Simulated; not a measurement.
Ideal-gas functions of `F[CH]1[O][AlH]1` at 800 K and 1 bar, from a frequency run at PBE0-D4/def2-TZVP.

Molar mass 76.01 g/mol, point group C1 (symmetry number 1), electronic degeneracy 1, moments of inertia 30.89, 110.119, 126.807 u Å². Harmonic wavenumbers (cm⁻¹, unscaled): 248, 413, 444, 512, 670, 716, 1018, 1074, 1162, 1355, 1994, 3092.

Use S(trans) = R[1.5 ln M + 2.5 ln T − 1.1517]; rotational temperatures θ = 24.2544 K / I; S(rot) = R[ln(√π/σ · √(T³/θAθBθC)) + 1.5]; for each mode x = 1.438777 ν̃/T, S = R[x/(eˣ − 1) − ln(1 − e⁻ˣ)] and H = RT x/(eˣ − 1); 1 cm⁻¹ = 0.0119627 kJ/mol; R = 8.31446 J/(mol·K).

Q: By hand: the entropy, in J/(mol·K).

A: Translation 183.4. Rotation: θ = 0.7852, 0.2203, 0.1913 K, giving 114.8. Vibration, mode by mode: 15.10, 10.98, 10.40, 9.29, 7.25, 6.76, 4.36, 4.02, 3.55, 2.70, 1.08, 0.21, in all 75.7. Electronic 0.0. Sum 373.9 J/(mol·K).

Q: By hand: H − E and G − E in kJ/mol, counted from the electronic energy.

A: Zero-point energy ½ × 12698 × 0.0119627 = 76.0; thermal vibration 33.7; translation, rotation and pV give 4 RT = 26.6. H − E = 136.3 kJ/mol, and G − E = 136.3 − 800 × 373.9/1000 = -162.8 kJ/mol.

Vibration gives 20 % of the entropy. The sum counts one conformer and one mirror image; others add a mixing term.

Wall times of runs on this molecule (6 atoms): PBE0-D4/def2-TZVP relaxation, 26 s; PBE0-D4/def2-TZVP vibrational analysis, 64 s. They ran on 2 threads of Arm Neoverse V1. The hosts were shared with other jobs. The program was a development build.
